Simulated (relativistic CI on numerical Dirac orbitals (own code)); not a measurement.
**Sensitivity of the levels of Cf¹⁸⁺ to α and to the nuclear radius**

These numbers are calculated, not measured: Dirac-Coulomb-Breit CI, separate exchange-only KLI orbitals for each configuration, derivatives by finite differences, unscaled Slater integrals, QED left out (own radial code, finite nucleus).

CI space (outside the closed core [Xe] 4f14): 5d10.6s2, 5d10.6s.5f, 5d10.6s.6p, 5d10.6s.6d, 5d9.6s2.5f, 5d10.5f2, 5d9.5f3. Double excitations out of closed p, d and f shells are left out; levels of such configurations are missing from the list, as are those of other unlisted configurations, and high levels can miss mixing partners.

With x = (α/α₀)² − 1 an excitation energy changes as ω = ω₀ + qx; K = 2q/ω₀ is the relative enhancement. Terms are leading LS components, so labels can repeat. The field-shift factor is F = δν/δ⟨r²⟩ for the transition from the lowest level.

Lowest level 5d10.6s2 1S_0.

```tsv
Level	ω₀ (cm⁻¹)	q (cm⁻¹)	F (GHz/fm²)
5d10.6s.5f 3F°_2	176452	516600	-1980
5d10.6s.5f 3F°_3	180502	519200	-1990
5d10.6s.5f 3F°_4	196940	533000	-1980
5d10.6s.5f 1F°_3	207466	538500	-2000
5d10.6s.6p 3P°_0	212609	61950	-1670
5d10.6s.6p 3P°_1	232110	69820	-1670
5d10.5f2 3H_4	365208	1.03e+06	-3950
5d10.5f2 3F_2	376373	1.031e+06	-3950
5d10.5f2 3H_5	383736	1.046e+06	-3950
5d10.5f2 1G_4	390720	1.046e+06	-3950
5d10.5f2 3F_3	391006	1.046e+06	-3950
5d10.5f2 3H_6	398534	1.055e+06	-3940
5d10.5f2 3P_0	407981	1.033e+06	-3950
```

At this charge transitions that keep the count of f electrons are usually good to a few per cent. Terms inside the open d or f shell come out 10 to 20 % too wide with unscaled integrals. Levels that differ in their count of f electrons can be misplaced by several ten thousand cm⁻¹, since the correlation energy of f electrons is missing or only estimated; rates across such gaps can be off by orders of magnitude.

Which transition from the lowest level has the largest |K|?

5d10.6s.5f 3F°_2 at 176452 cm⁻¹, K = 5.86.
